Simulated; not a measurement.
cis-Ni(SCN)2(PH3)2 (C2H6N2NiP2S2), 15 atoms. Hardware: 4 threads of Intel Xeon Platinum 8259CL on a shared host.

The 6-31G sets use Cartesian d functions. Correlated methods freeze 29 core orbitals; core or outer-core shells of Ni are correlated, in sets that lack core-valence functions.

**Question.** How many basis functions does each of these runs have, and roughly what does it cost? PBE with 15 % exact exchange/def2-SVP, charge 0 triplet, energy, from earlier orbitals; PBE-QIDH/def2-TZVP, charge 0 triplet, energy, from earlier orbitals; PBE0-D4/def2-TZVP, charge 1 doublet at the geometry of the charge 0 singlet, energy; HF/6-31G, charge 0 singlet, energy, from earlier orbitals; PBE with 40 % exact exchange/def2-SVP, charge 0 triplet, energy, from earlier orbitals; ωB97X-V/def2-TZVP, charge 0 triplet, energy, from earlier orbitals; PBE-QIDH/def2-TZVP, charge 0 singlet, energy, from earlier orbitals; PBE0-D4/def2-TZVP, charge 0 triplet, energy, from earlier orbitals; MP2/def2-SVP, charge 0 singlet, energy, from earlier orbitals; r2SCAN0-D4/def2-TZVP, charge 0 triplet, energy, from earlier orbitals; B2PLYP/def2-TZVP, charge 0 singlet, energy, from earlier orbitals; r2SCAN-D4/def2-TZVP, charge 0 unrestricted singlet, energy, from earlier orbitals.

**Answer.** Other jobs shared the machine, so times can vary by a factor of up to 3. A dash marks memory too small to be measured apart from the calling script's.

```csv
run,functions,fitting or Cholesky vectors,wall time,peak host memory (GiB)
"HF/6-31G, charge 0 singlet, energy, from earlier orbitals",129,1544,5.5 s,–
"MP2/def2-SVP, charge 0 singlet, energy, from earlier orbitals",189,1866,13 s,0.76
"PBE with 15 % exact exchange/def2-SVP, charge 0 triplet, energy, from earlier orbitals",189,1859,17 s,0.97
"PBE with 40 % exact exchange/def2-SVP, charge 0 triplet, energy, from earlier orbitals",189,1859,28 s,1
"B2PLYP/def2-TZVP, charge 0 singlet, energy, from earlier orbitals",353,2396,36 s,1.6
"PBE-QIDH/def2-TZVP, charge 0 singlet, energy, from earlier orbitals",353,2396,38 s,1.6
"r2SCAN-D4/def2-TZVP, charge 0 unrestricted singlet, energy, from earlier orbitals",353,2443,38 s,1.1
"PBE0-D4/def2-TZVP, charge 0 triplet, energy, from earlier orbitals",353,2578,72 s,2.5
"ωB97X-V/def2-TZVP, charge 0 triplet, energy, from earlier orbitals",353,2392,1.9 min,2.9
"PBE-QIDH/def2-TZVP, charge 0 triplet, energy, from earlier orbitals",353,2392,2.1 min,2.4
"r2SCAN0-D4/def2-TZVP, charge 0 triplet, energy, from earlier orbitals",353,2578,2.4 min,2.6
"PBE0-D4/def2-TZVP, charge 1 doublet at the geometry of the charge 0 singlet, energy",353,2578,5.4 min,2.7
```
